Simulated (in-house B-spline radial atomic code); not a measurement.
The outermost shell (largest non-relativistic mean radius) with and without relativity; Dirac values are averaged over j. Computed with an all-electron radial atomic-structure program (B-spline basis): non-relativistic Hartree-Fock and Dirac-Hartree-Fock, averages of the configuration (point nuclei without relativity, finite nuclei with it).

```
 ion           configuration  outermost shell  radius non-relativistic (bohr)  radius Dirac (bohr)  radius change (%)  level non-relativistic (eV)  level Dirac (eV)  spin-orbit splitting (eV)
Ne4+            [He] 2s2 2p2               2s                         0.76643              0.76522           -0.15895                     -143.691           -143.91                          -
Se4+           [Ar] 3d10 4s2               4s                          1.6448                1.621             -1.448                      -64.852           -65.824                          -
Rh4+                [Kr] 4d5                ?                               ?                    ?                  ?                            ?                 ?                          ?
Ag4+                [Kr] 4d7               4d                          1.1881               1.1958            0.64884                      -69.074           -68.264                    0.73777
In4+                [Kr] 4d9                ?                               ?                    ?                  ?                            ?                 ?                          ?
Ba4+       [Kr] 4d10 5s2 5p4                ?                               ?                    ?                  ?                            ?                 ?                          ?
At4+  [Xe] 4f14 5d10 6s2 6p1               6p                          2.2718               2.1895            -3.6206                      -45.700           -47.027                      4.539
Cf4+                [Rn] 5f8               6p                          1.6478               1.5433            -6.3448                      -68.081           -73.507                      16.19
Es4+                [Rn] 5f9               6p                          1.6264               1.5184            -6.6389                      -68.985           -74.853                     17.252
Sg4+           [Rn] 5f14 6d2               6d                          1.8424               1.8914             2.6609                      -47.510           -45.172                     1.6539
```

(1) Fill in the row of Rh4+.

(2) Fill in the row of In4+.

(3) Fill in the row of Ba4+.

Results:

(1) outermost shell: 4d; radius non-relativistic (bohr): 1.2962; radius Dirac (bohr): 1.3052; radius change (%): 0.69613; level non-relativistic (eV): -62.916; level Dirac (eV): -62.191; spin-orbit splitting (eV): 0.52466.

(2) outermost shell: 4d; radius non-relativistic (bohr): 1.0983; radius Dirac (bohr): 1.105; radius change (%): 0.60944; level non-relativistic (eV): -75.210; level Dirac (eV): -74.306; spin-orbit splitting (eV): 1.0025.

(3) outermost shell: 5p; radius non-relativistic (bohr): 1.8124; radius Dirac (bohr): 1.7893; radius change (%): -1.2735; level non-relativistic (eV): -59.005; level Dirac (eV): -59.537; spin-orbit splitting (eV): 2.5409.

Cost: 20 timed runs behind this needed 0.02 to 1.9 s of wall time each (median 0.45 s), on one thread (processor not recorded).
